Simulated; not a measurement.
Reactions of CH9GeNSi (`N[SiH2][CH2][GeH3]`).

Computed with an electronic-structure code on PBE0-D4/def2-TZVP structures; ΔE is electronic, products minus reactants. CCSD(T)/CBS adds triple-zeta CCSD(T) − MP2 to the extrapolated MP2 energy (def2 sets, frozen cores). This one scheme is used for every species. DFT in def2-TZVPP. For Ge, Se outer-core shells are correlated without core-valence functions, which leaves a few kJ/mol of doubt a bond. Scalar relativity is left out up to krypton. Each species was taken in one conformer, which may not be the lowest.

| reaction | CCSD(T)/CBS(def2) (kcal/mol) |
| --- | --- |
| `N[SiH2][CH2][GeH3]` + `BC(=C)O` → `BC(=C)[O][GeH3]` + `C[SiH2]N` | -5.6 |
| `N[SiH2][CH2][GeH3]` + `O=CS[SiH3]` → `O=[CH][GeH3]` + `N[SiH2]CS[SiH3]` | ? |
| `N[SiH2][CH2][GeH3]` + `C=CO[SiH2]C` → `C[SiH2]O[SiH2]N` + `C=C[CH2][GeH3]` | -36.5 |
| `N[SiH2][CH2][GeH3]` + H₂Se → `N[SiH2][SeH]` + `[CH3][GeH3]` | -15.6 |
| `N[SiH2][CH2][GeH3]` + H₂S → `S[CH2][GeH3]` + `N[SiH3]` | 16.2 |
| `N[SiH2][CH2][GeH3]` + phenol → `[GeH3][c]1ccccc1` + `N[SiH2]CO` | 13.3 |
| `N[SiH2][CH2][GeH3]` + NH₃ → `[NH2][GeH3]` + `C[SiH2]N` | ? |
| `N[SiH2][CH2][GeH3]` + `OCBCl` → `ClBC[O][GeH3]` + `C[SiH2]N` | -4.4 |

Fill in the missing values. (Best estimate.)

The program gave: `N[SiH2][CH2][GeH3]` + `O=CS[SiH3]` → `O=[CH][GeH3]` + `N[SiH2]CS[SiH3]`: +19.9 kcal/mol; `N[SiH2][CH2][GeH3]` + NH₃ → `[NH2][GeH3]` + `C[SiH2]N`: 0.0 kcal/mol.

Largest T1 diagnostic: 0.017, for `O=CS[SiH3]`.

Wall times of runs on species here (3 to 15 atoms): PBE0-D4/def2-TZVPP single point (23 runs), 0.25 to 23 s each on 2 to 4 threads, plus one NVIDIA H100 GPU for 4 of the runs; PBE0-D4/def2-TZVP vibrational analysis (17 runs), 2.9 s to 6.5 min each on 2 to 4 threads, plus one NVIDIA H100 GPU for 2 of the runs. They ran on various AMD EPYC, Arm Neoverse and Intel Xeon processors (where recorded). Some hosts and some GPUs were shared with other jobs. The program was a development build.
